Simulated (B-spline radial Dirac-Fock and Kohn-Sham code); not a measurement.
Binding energies of Db¹³⁺

System: Db¹³⁺, configuration [Rn] 5f6 (tabulated as the ground configuration, which this calculation does not bear out); nuclear rms radius 5.9599 fm (A = 268).

Calculated with a radial atomic solver, using multi-electron Dirac-Fock with separately optimised hole states, Breit and Lamb-shift corrections added in first order. The model has no electron correlation. Energies are counted from the vacuum level.

All terms are in eV, carry their sign (relaxation lowers the binding energy) and add up to the binding energy; ⟨r⟩ is the mean radius of the orbital in the initial state.

| subshell | −ε (Koopmans) | relaxation | Gaunt | retardation | QED | binding energy | ⟨r⟩ (bohr) |
| --- | --- | --- | --- | --- | --- | --- | --- |
| 1s | 162305.3 | -113.89 | -855.41 | 83.38 | -414.24 | 161005.2 | 0.011 |
| 2s | 32414.8 | -65.26 | -112.93 | 9.36 | -75.17 | 32170.8 | 0.045 |
| 2p1/2 | 31407.4 | -72.44 | -187.42 | 15.25 | -11.69 | 31151.1 | 0.036 |
| 2p3/2 | 23831.1 | -62.78 | -108.49 | 28.00 | -10.90 | 23676.9 | 0.048 |
| 3s | 8820.3 | -35.25 | -23.91 | 2.14 | -17.39 | 8745.9 | 0.119 |
| 3p1/2 | 8353.7 | -37.30 | -38.77 | 2.44 | -3.21 | 8276.8 | 0.111 |
| 3p3/2 | 6534.4 | -32.10 | -21.86 | 5.94 | -3.11 | 6483.2 | 0.133 |
| 3d3/2 | 5819.9 | -36.37 | -16.85 | 1.74 | 1.08 | 5769.5 | 0.114 |
| 3d5/2 | 5487.3 | -34.80 | -11.96 | 1.90 | 0.32 | 5442.8 | 0.120 |
| 4s | 2667.2 | -15.10 | -6.01 | 0.55 | -4.82 | 2641.8 | 0.257 |
| 4p1/2 | 2445.9 | -15.47 | -9.79 | 0.57 | -0.76 | 2420.5 | 0.253 |
| 4p3/2 | 1935.1 | -12.87 | -4.95 | 1.52 | -0.78 | 1918.0 | 0.292 |
| 4d3/2 | 1590.5 | -13.46 | -3.12 | 0.26 | 0.35 | 1574.6 | 0.285 |
| 4d5/2 | 1502.3 | -12.76 | -1.89 | 0.32 | 0.16 | 1488.1 | 0.296 |
| 4f5/2 | 1049.3 | -14.18 | -0.29 | -0.12 | 0.37 | 1035.1 | 0.277 |
| 4f7/2 | 1024.4 | -13.80 | 0.28 | -0.11 | 0.29 | 1011.0 | 0.282 |
| 5s | 856.9 | -4.93 | -1.53 | 0.13 | -1.34 | 849.2 | 0.515 |
| 5p1/2 | 759.2 | -4.78 | -2.46 | 0.12 | -0.16 | 751.9 | 0.526 |
| 5p3/2 | 618.2 | -3.65 | -1.12 | 0.39 | -0.17 | 613.7 | 0.601 |
| 5d3/2 | 470.6 | -3.30 | -0.53 | 0.04 | 0.12 | 466.9 | 0.640 |
| 5d5/2 | 448.7 | -3.03 | -0.24 | 0.05 | 0.07 | 445.5 | 0.663 |
| 5f | 278.7 | -2.21 | 0.21 | -0.04 | 0.09 | 276.7 | 0.770 |
| 6s | 323.2 | -0.79 | -0.42 | 0.03 | -0.38 | 321.7 | 1.007 |
| 6p1/2 | 283.1 | -0.76 | -0.64 | 0.02 | -0.04 | 281.6 | 1.056 |
| 6p3/2 | 244.5 | -0.49 | -0.29 | 0.10 | -0.04 | 243.8 | 1.194 |

For the deepest level, K (1s), the Breit terms make up -0.480 % of the binding energy, QED -0.257 % and orbital relaxation -0.071 %.

Spin-orbit splittings: 2p 7474.2 eV, 3p 1793.6 eV, 3d 326.7 eV, 4p 502.5 eV, 4d 86.47 eV, 4f 24.03 eV, 5p 138.3 eV, 5d 21.34 eV.

Going to the tabulated ground configuration of the next ion removes an electron from O6,7 (5f), computed at 276.7 eV. NIST lists 274 ± 3 eV as the ionisation energy of this species (theoretical), -2.73 eV from the computed value, within the stated uncertainty.
